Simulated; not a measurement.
Cu III, configuration [Ar] 3d9. All-electron calculation, scalar-relativistic Kohn-Sham, r2SCAN, spin-polarised, spherical densities, finite nucleus; open shells are filled with parallel spins first; meta-GGA in the generalised Kohn-Sham scheme; Fermi nuclear charge, rms radius 3.8823 fm. Program: a radial shooting solver on a logarithmic mesh with Libxc functionals.

Normalised radial functions P(r) = r R(r), r in bohr:

```
   r/bohr * 3s up, o 3s down (the largest magnitude, 1.32, reaches the edge; | marks zero, & curves that meet)
 0.003585                             |  &
 0.005138                             |  &
 0.007423                             |    &
  0.01064                             |     &
  0.01525                             |      &
  0.02204                             |       &
  0.03158                             |       &
  0.04527                             |     &
  0.06541                             |&
  0.09375                      &      |
   0.1355                &            |
   0.1942                &            |
   0.2783                           & |
   0.4021                             |                &
   0.5763                             |                          &
    0.826                             |                     &
    1.193                             |          &
    1.711                             |  &
    2.472                             &
    3.543                             &
```

3s up: eigenvalue -144.92 eV, 2 radial nodes at r = 0.0677, 0.288 bohr, <r> = 0.709 bohr, 90 % of the charge inside 1.06 bohr. 3s down: eigenvalue -143.41 eV, 2 radial nodes at r = 0.0677, 0.288 bohr, <r> = 0.710 bohr, 90 % of the charge inside 1.06 bohr.

Timing: the calculation behind this took 0.17 s of wall time on one thread (processor not recorded).
